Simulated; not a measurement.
Steps of a relaxation of C5H6F2, SMILES `FC1=CCC(F)C1` with RKS PBE-D4/def2-SVP.

```sh
$ dft run in.yaml --threads 4 --pin off --events-out ev --progress --plain --max-ram 11315MiB
```

```yaml
crystal:
  periodic: [false, false, false]
  atoms:
    - {symbol: F, position_ang: [-2.189100, 0.091900, -1.420600]}
    - {symbol: C, position_ang: [-1.098900, 0.009500, -0.738700]}
    - {symbol: C, position_ang: [-0.679000, -1.158000, -0.301900]}
    - {symbol: C, position_ang: [0.729700, -0.978500, 0.421800]}
    - {symbol: C, position_ang: [0.758700, 0.521900, 0.581500]}
    - {symbol: F, position_ang: [0.327700, 0.867200, 1.853400]}
    - {symbol: C, position_ang: [-0.170300, 1.157000, -0.412800]}
    - {symbol: H, position_ang: [-1.107400, -2.088400, -0.442800]}
    - {symbol: H, position_ang: [1.472300, -1.360600, -0.154500]}
    - {symbol: H, position_ang: [0.654200, -1.501100, 1.414500]}
    - {symbol: H, position_ang: [1.771400, 0.899200, 0.524300]}
    - {symbol: H, position_ang: [-0.730300, 2.004000, 0.027000]}
    - {symbol: H, position_ang: [0.281500, 1.501000, -1.336400]}
basis:
  gaussian: {orbitals: def2-SVP}
hamiltonian: {xc: pbe, dispersion: d4}
relax: {f_tol: 0.03, max_steps: 200}
```

Positions (Å) and forces (eV/Å) along the path, 5 of 5 steps:

```xyz
13
step=1 energy=-10695.4322 eV
F    -2.189    0.092   -1.421   -2.237    1.214   -1.487
C    -1.099    0.009   -0.739    1.292    0.009    0.796
C    -0.679   -1.158   -0.302    3.799    0.615    1.760
C     0.730   -0.979    0.422   -5.480    0.291    1.607
C     0.759    0.522    0.582    0.658    0.369    0.810
F     0.328    0.867    1.853   -0.367    0.005    0.585
C    -0.170    1.157   -0.413   -1.669   -0.189   -0.400
H    -1.107   -2.088   -0.443   -1.269   -2.254   -0.423
H     1.472   -1.361   -0.154    2.999   -1.459   -2.086
H     0.654   -1.501    1.415    0.507    0.367   -0.340
H     1.771    0.899    0.524    0.975    0.455   -0.287
H    -0.730    2.004    0.027    0.152    0.178    0.117
H     0.281    1.501   -1.336    0.642    0.400   -0.652
13
step=2 energy=-10695.9977 eV
F    -2.229    0.145   -1.423   -0.653    0.599   -0.502
C    -1.106   -0.004   -0.742    0.421   -0.335    0.324
C    -0.667   -1.192   -0.311    1.594    0.395    0.922
C     0.685   -0.982    0.421   -1.819   -0.272    0.203
C     0.763    0.535    0.601    0.161    0.147    0.212
F     0.303    0.867    1.876   -0.063   -0.027    0.128
C    -0.183    1.149   -0.421   -0.765    0.049   -0.277
H    -1.130   -2.159   -0.451   -0.356   -0.463   -0.131
H     1.495   -1.379   -0.176    0.862   -0.340   -0.420
H     0.696   -1.462    1.429    0.150    0.035   -0.231
H     1.793    0.925    0.527    0.243    0.084   -0.069
H    -0.715    2.015    0.023    0.016    0.040   -0.007
H     0.316    1.507   -1.339    0.207    0.087   -0.153
13
step=3 energy=-10696.0895 eV
F    -2.228    0.187   -1.439    0.020    0.056    0.010
C    -1.103   -0.007   -0.737   -0.119   -0.170   -0.042
C    -0.653   -1.194   -0.285    0.117    0.010    0.036
C     0.668   -0.996    0.416   -0.115    0.047    0.036
C     0.753    0.536    0.606    0.127    0.107    0.110
F     0.286    0.853    1.885    0.021   -0.005   -0.056
C    -0.202    1.154   -0.430    0.003   -0.027   -0.045
H    -1.140   -2.170   -0.420   -0.055    0.072   -0.052
H     1.523   -1.381   -0.183    0.022   -0.008   -0.021
H     0.724   -1.481    1.414    0.028   -0.009   -0.022
H     1.791    0.929    0.527   -0.027   -0.014    0.017
H    -0.731    2.029    0.003   -0.004   -0.032   -0.008
H     0.332    1.507   -1.342   -0.018   -0.027    0.038
13
step=4 energy=-10696.0918 eV
F    -2.231    0.191   -1.437    0.046    0.011    0.024
C    -1.107   -0.012   -0.735   -0.065   -0.003   -0.053
C    -0.654   -1.195   -0.285    0.046   -0.055    0.046
C     0.665   -0.992    0.418    0.070   -0.010    0.014
C     0.758    0.540    0.612   -0.083   -0.019   -0.009
F     0.290    0.860    1.888    0.021    0.001   -0.029
C    -0.201    1.147   -0.429    0.029    0.066    0.012
H    -1.145   -2.167   -0.432   -0.016    0.032   -0.009
H     1.521   -1.374   -0.184   -0.018    0.006    0.005
H     0.729   -1.483    1.412    0.001   -0.014    0.000
H     1.796    0.932    0.533   -0.020   -0.014   -0.002
H    -0.733    2.022   -0.003   -0.003    0.006   -0.006
H     0.333    1.496   -1.342   -0.009   -0.008    0.007
13
step=5 energy=-10696.0923 eV
F    -2.229    0.192   -1.438    0.018   -0.003    0.009
C    -1.106   -0.012   -0.736   -0.025   -0.002   -0.012
C    -0.653   -1.196   -0.283    0.014   -0.013    0.013
C     0.666   -0.993    0.419    0.020    0.002   -0.007
C     0.756    0.540    0.612   -0.018    0.000    0.002
F     0.289    0.860    1.888    0.002   -0.005   -0.010
C    -0.202    1.148   -0.429    0.012    0.004    0.008
H    -1.148   -2.164   -0.431   -0.010    0.009   -0.005
H     1.521   -1.373   -0.186   -0.012    0.010    0.006
H     0.734   -1.487    1.412   -0.002   -0.002    0.000
H     1.793    0.930    0.533    0.002   -0.002   -0.002
H    -0.735    2.024   -0.004   -0.001    0.001    0.000
H     0.333    1.495   -1.341    0.001   -0.001   -0.001
```

It took 8.5 s on 4 threads of an Arm Neoverse V2 on a shared host, with 0.17 GiB of host memory at the peak.
